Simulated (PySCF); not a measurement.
Someone meant to run R2SCAN/pcseg-1 (PySCF) on CH₃Mg (SMILES [CH3][Mg+]), charge +1, singlet, at a GFN2-xTB geometry (such geometries of metal compounds can be far from the true shape).

The PySCF input:
```python
from pyscf import gto, scf, dft

mol = gto.M(
    atom='''
Mg   -0.66340694   -0.39668681   -0.52537335
C     0.81021333    0.48447027    0.64163406
H     1.31116875   -0.33067603    1.18338454
H     0.29824984    1.18120060    1.32087899
H     1.49018477    1.00289557   -0.04958766
''',
    basis='pcseg-1',
    charge=1,
    verbose=4,
)

mf = dft.RKS(mol)
mf.xc = 'r2can'
mf.kernel()
```

What the program printed (banner, timings and long lists left out):

```
[INPUT] Symbol           X                Y                Z      unit          X                Y                Z       unit  Magmom
[INPUT]  1 Mg    -0.663406940000  -0.396686810000  -0.525373350000 AA   -1.253657425736  -0.749629428127  -0.992811744645 Bohr   0.0
[INPUT]  2 C      0.810213330000   0.484470270000   0.641634060000 AA    1.531081296172   0.915516125794   1.212512645593 Bohr   0.0
[INPUT]  3 H      1.311168750000  -0.330676030000   1.183384540000 AA    2.477749840588  -0.624887132658   2.236272680644 Bohr   0.0
[INPUT]  4 H      0.298249840000   1.181200600000   1.320878990000 AA    0.563610514295   2.232145632172   2.496099534792 Bohr   0.0
[INPUT]  5 H      1.490184770000   1.002895570000  -0.049587660000 AA    2.816041090298   1.895197958840  -0.093707096558 Bohr   0.0

nuclear repulsion = 35.1788062253748
number of shells = 11
number of NR pGTOs = 79
number of NR cGTOs = 39
basis = pcseg-1
ecp = {}

******** <class 'pyscf.dft.rks.RKS'> ********
method = RKS
initial guess = minao
damping factor = 0
level_shift factor = 0
DIIS = <class 'pyscf.scf.diis.CDIIS'>
diis_start_cycle = 1
diis_space = 8
diis_damp = 0
SCF conv_tol = 1e-09
SCF conv_tol_grad = None
SCF max_cycles = 50
direct_scf = True
direct_scf_tol = 1e-13
XC library pyscf.dft.libxc version 7.1.2
    S. Lehtola, C. Steigemann, M. J. T. Oliveira, and M. A. L. Marques,  SoftwareX 7, 1–5 (2018)
XC functionals = r2can
Traceback (most recent call last):
  File "input.py", line 18, in <module>
  File "<string>", line 2, in kernel
  File "site-packages/pyscf/scf/hf.py", line 2089, in scf
  File "site-packages/pyscf/dft/rks.py", line 556, in dump_flags
  File "site-packages/pyscf/dft/rks.py", line 367, in dump_flags
  File "site-packages/pyscf/dft/libxc.py", line 301, in xc_reference
  File "site-packages/pyscf/dft/libxc.py", line 1435, in _get_xc
  File "site-packages/pyscf/dft/libxc.py", line 1426, in _get_system_xc
  File "site-packages/pyscf/dft/libxc.py", line 1279, in __init__
  File "site-packages/pyscf/dft/libxc.py", line 686, in parse_xc
  File "site-packages/pyscf/dft/libxc.py", line 637, in parse_token
KeyError: "LibXCFunctional: name 'R2CAN' not found."
```

Q: Find the mistake and give the fix.

A: The functional is misspelt as r2can. The program stops before any SCF cycle: `KeyError: "LibXCFunctional: name 'R2CAN' not found."`. Mend: type r2scan.
```diff
 mf = dft.RKS(mol)
-mf.xc = 'r2can'
+mf.xc = 'r2scan'
 mf.kernel()
```
The mended run converges to -239.61883 Eh.
